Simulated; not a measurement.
Species: the bohrium ion Bh2+. Configuration: [Hg] 5f14 6p5 6d4 7s1 7p1 (not the ground configuration). Method: scalar-relativistic Kohn-Sham, revPBE, spin-polarised, spherical densities, point nucleus; open shells are filled with parallel spins first (spin-orbit coupling, left out, can overturn this in heavy ions); computed with a radial shooting solver on a logarithmic mesh with Libxc functionals.

Normalised radial functions P(r) = r R(r), r in bohr:

r,6p up,6d up,6d down
0.002293,0.0163,0.0002,0.0002
0.003706,0.0330,0.0006,0.0006
0.005942,0.0634,0.0020,0.0020
0.009602,0.1147,0.0067,0.0068
0.01539,0.1786,0.0204,0.0206
0.02488,0.2092,0.0563,0.0568
0.03988,0.1010,0.1253,0.1264
0.06446,-0.1772,0.1933,0.1952
0.1033,-0.2480,0.1108,0.1117
0.167,0.2372,-0.1842,-0.1860
0.2677,0.2355,-0.1859,-0.1872
0.4292,-0.5341,0.3107,0.3141
0.6937,0.0940,0.1868,0.1843
1.112,1.0351,-0.5904,-0.5989
1.797,0.6256,-0.8047,-0.7935
2.881,0.1056,-0.3920,-0.3987
4.656,0.0033,-0.0638,-0.0704
7.465,0.0000,-0.0024,-0.0033

6p up: eigenvalue -68.909 eV, 4 radial nodes at r = 0.0484, 0.137, 0.308, 0.670 bohr, <r> = 1.31 bohr, 90 % of the charge inside 1.88 bohr. 6d up: eigenvalue -26.885 eV, 3 radial nodes at r = 0.126, 0.324, 0.782 bohr, <r> = 1.87 bohr, 90 % of the charge inside 2.76 bohr. 6d down (empty): eigenvalue -22.648 eV, 3 radial nodes at r = 0.126, 0.324, 0.779 bohr, <r> = 1.87 bohr, 90 % of the charge inside 2.80 bohr.

The run behind this needed 0.55 s of wall time on one thread (processor not recorded).
